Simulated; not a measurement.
A series at In: from `C[CH](C)[In]([CH](C)C)[CH](C)C`, ligands are replaced one by one, each step taking up H₂ and setting free `CCC`; n counts the steps. PBE0-D4/def2-TZVP geometries. Each molecule was computed in one conformer, which needn't be the lowest.

```csv
n,molecule,"HOMO energy, ωB97M-V/def2-TZVPP (eV)"
0,`C[CH](C)[In]([CH](C)C)[CH](C)C`,-8.17
1,`C[CH](C)[InH][CH](C)C`,-8.35
2,`C[CH](C)[InH2]`,-8.88
3,`[InH3]`,?
```

Q: By hand: fit a straight line y = ȳ + b (n − n̄) to the 3 given rows and predict n = 3.

A: n̄ = 1.000, ȳ = -8.467; Σ(n − n̄)(y − ȳ) = -0.710, Σ(n − n̄)² = 2.000, so b = -0.355 eV a step. Prediction: -8.467 + (-0.355) × (2.000) = -9.18 eV.

Q: By hand: compare with the computed value, -10.37 eV, and give the steps along the whole series.

A: The line misses by -1.19 eV (computed minus predicted). Steps: -0.18, -0.53, -1.49 eV.

One step carries most of the change, so a line is a poor guide. The highest orbital can change its character along such a series. The miss is 54.1 % of the series' range.

Wall times of runs on species here: PBE0-D4/def2-TZVP vibrational analysis (2 runs), 30 s to 10 min each. They ran on 2 threads (processor not recorded). Development build of the program.
